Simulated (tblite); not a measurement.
C6H14BP.
SMILES with atom numbers: `[BH3-:1][P+:2]1([CH2:3][CH3:4])[CH2:5][CH:6]=[CH:7][CH2:8]1` (hydrogens: H9, H10, H11 on B1; H12, H13 on C3; H14, H15, H16 on C4; H17, H18 on C5; H19 on C6; H20 on C7; H21, H22 on C8)

Geometry (GFN2-xTB, Å), atoms numbered from 1 in this order:
```xyz
22
C6H14BP angstrom
B      0.3372    2.0565    1.2005
P     -0.0622    0.3851    0.3450
C      1.2844   -0.8648    0.1248
C      2.4928   -0.2622   -0.5789
C     -1.4006   -0.6687    1.0746
C     -2.1542   -1.2182   -0.0978
C     -1.8897   -0.6912   -1.2803
C     -0.8665    0.4021   -1.3244
H     -0.7204    2.6040    1.2698
H      1.1134    2.6130    0.4887
H      0.7921    1.7601    2.2620
H      1.5683   -1.1957    1.1282
H      0.8943   -1.7259   -0.4255
H      2.2379    0.0558   -1.5883
H      2.8477    0.6069   -0.0293
H      3.3015   -0.9882   -0.6432
H     -2.0503   -0.0449    1.6965
H     -0.9888   -1.4537    1.7143
H     -2.8858   -1.9949    0.0626
H     -2.3801   -0.9907   -2.1936
H     -0.1375    0.2606   -2.1261
H     -1.3438    1.3745   -1.4812
```

Level: GFN2-xTB in tblite, geometry and Hessian alike; calculated harmonic values, unscaled, isolated species. Errors from tens to a few hundred cm⁻¹ against measured bands are possible. Modes of hydrogen on boron can be 10 to 20 % off. One conformer, not necessarily the lowest.

Harmonic wavenumbers (cm⁻¹): 64.4, 84.5, 114.9, 132.3, 161.2, 178.0, 202.1, 252.2, 299.5, 360.4, 414.4, 577.0, 644.8, 672.7, 705.2, 728.8, 733.8, 745.8, 783.9, 806.9, 822.5, 863.1, 884.9, 981.7, 992.2, 1000.6, 1011.1, 1065.2, 1073.8, 1083.6, 1084.2, 1118.7, 1201.0, 1208.0, 1211.7, 1216.3, 1222.5, 1252.0, 1294.6, 1407.5, 1422.1, 1423.5, 1440.1, 1493.4, 1495.5, 1704.4, 2421.6, 2429.3, 2442.5, 2927.0, 2928.5, 2936.9, 2944.2, 2951.4, 2956.0, 3018.7, 3025.4, 3039.7, 3081.4, 3096.6.

A = 2346, B = 1379, C = 1190 MHz; mass 128.093 u (most abundant isotopes); point group C1, symmetry number 1.

Question: What is the zero-point energy?

Answer: Half the sum of the wavenumbers: 39918 cm⁻¹ = 477.53 kJ/mol.

Question: What is S at 500 K and 1 bar for an ideal gas of classical rigid rotors and harmonic oscillators?

Answer: Translation 180.12, rotation 127.01, vibration 224.41: S = 531.5 J/(mol K).

Question: And Cp and H(500 K) − H(0)?

Answer: Cp = 267.45 J/(mol K), of which vibrations give 234.20 (their classical limit is 60 R = 498.9); H(500 K) − H(0) = 75.71 kJ/mol without the zero-point energy, 59.08 from vibrations.

Question: What must be added to the electronic energy to get the Gibbs energy at 500 K and 1 bar?

Answer: ZPE + [H(500 K) − H(0)] − T·S = 477.53 + 75.71 − 265.77 = 287.47 kJ/mol.

Question: How do the functions run with temperature in this model?

Answer: 
| T (K) | S (J/(mol K)) | Cp (J/(mol K)) | H − H(0) (kJ/mol) | G − H(0) (kJ/mol) | ln q(vib) |
| --- | --- | --- | --- | --- | --- |
| 150 | 326.4 | 104.1 | 10.26 | -38.70 | 2.91 |
| 250 | 389.8 | 149.6 | 22.85 | -74.59 | 5.72 |
| 298.15 | 418.2 | 174.3 | 30.65 | -94.04 | 7.06 |
| 400 | 476.6 | 224.9 | 51.03 | -139.63 | 9.94 |
| 600 | 583.5 | 302.6 | 104.27 | -245.84 | 15.61 |
| 900 | 721.6 | 377.5 | 207.22 | -442.25 | 23.81 |

q(vib) and H(0) count from the zero-point level.

Question: Blend soft modes into free rotors: weight 1/[1 + (100 cm⁻¹/ν̃)⁴] for the oscillator and the rest for a rotor with moment μB/(μ + B), μ = h/(8π²ν), B = 10⁻⁴⁴ kg m². What vibrational entropy results?

Answer: 212.44 J/(mol K) in place of 224.41, which changes −T·S at 500 K by +5.98 kJ/mol.

Hindered rotation and anharmonicity are outside this model. Other conformers, if any are populated, would add a mixing term that is left out. The structure is chiral; the term R ln 2 for an equal mix with its mirror image is left out.

Cost: the GFN2-xTB harmonic vibrations run behind this (22 atoms in its input) took 1.5 s (wall time) on one thread of Arm Neoverse N1. The host was shared with other jobs.
